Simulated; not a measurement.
Question: Isoelectronic series with 69 electrons, each ion in its NIST ground configuration. Method: scalar-relativistic Kohn-Sham, PBE, spin-polarised, spherical densities, finite nucleus; open shells are filled with parallel spins first (spin-orbit coupling, left out, can overturn this in heavy ions); Fermi nuclear charge, rms radius of each element as measured or else 0.836 A^(1/3) + 0.57 fm; computed with a radial shooting solver on a logarithmic mesh with Libxc functionals. Total energies (hartree) and mean radii <r> (bohr) (* marks an orbital that is empty in some or all of the ions):

ion,configuration,E (hartree),4f down,4f up,6s down*
Tm,[Xe] 4f13 6s2,-13566.0133,0.8175,0.8060,3.979
Ir8+,[Xe] 4f14 5d1,-17808.5198,0.5282,0.5290,1.924
At16+,[Xe] 4f14 5d1,-22776.5826,0.4102,0.4105,1.367
Np24+,[Xe] 4f14 5d1,-28531.1616,0.3402,0.3404,1.074
Mt40+,[Xe] 4f14 5d1,-42792.4370,0.2566,0.2566,0.7490

Estimate the row of Md32+ ([Xe] 4f14 5d1).

Answer: E (hartree) -35161.0429; 4f down 0.2921; 4f up 0.2922; 6s down* 0.8852.

Cost: 6 timed runs behind this took 0.28 to 0.73 s of wall time each (median 0.29 s), on one thread (processor not recorded).
